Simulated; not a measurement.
Isoelectronic series with 9 electrons, all held in the configuration [He] 2s2 2p5, which need not be the ground one along the series. All-electron calculation, scalar-relativistic Kohn-Sham, r2SCAN, spin-polarised, spherical densities, finite nucleus; open shells are filled with parallel spins first (spin-orbit coupling, left out, can overturn this in heavy ions); meta-GGA in the generalised Kohn-Sham scheme; Fermi nuclear charge, rms radius of each element as measured or else 0.836 A^(1/3) + 0.57 fm. Program: a radial shooting solver on a logarithmic mesh with Libxc functionals. Total energies (hartree) and orbital eigenvalues (eV):

ion,E (hartree),2p down,2p up
F,-99.79737,-10.3572,-12.5700
Si5+,-280.01046,-187.2077,-191.9798
K10+,-555.27167,-537.2068,-544.5751
Cr15+,-926.52389,-1059.341,-1069.320
Cu20+,-1395.17272,-1754.573,-1767.175
Se25+,-1963.03913,-2624.481,-2639.718
Ru35+,-3405.95373,-4896.923,-4917.478
In40+,-4287.03061,-6304.830,-6328.073
Pr50+,-6388.0134,-9680.691,-9709.384
Gd55+,-7617.9361,-11656.66,-11688.12
Tm60+,-8975.7983,-13830.79,-13865.05
W65+,-10469.1598,-16208.31,-16245.40
Au70+,-12107.2202,-18794.96,-18834.93
Po75+,-13900.8030,-21597.08,-21639.96
Ac80+,-15863.2385,-24621.59,-24667.43
Pu85+,-18010.1064,-27876.08,-27924.93
Es90+,-20363.5145,-31368.72,-31420.64
Rf95+,-22946.4135,-35108.62,-35163.67
Mt100+,-25792.1381,-39105.51,-39163.78
Fl105+,-28941.0816,-43370.13,-43431.71

Estimate the row of Xe45+.

Answer. E (hartree) -5279.51075; 2p down -7898.160; 2p up -7924.115.

Cost: 21 timed runs behind this took 0.07 to 0.11 s of wall time each (median 0.08 s), on one thread (processor not recorded).
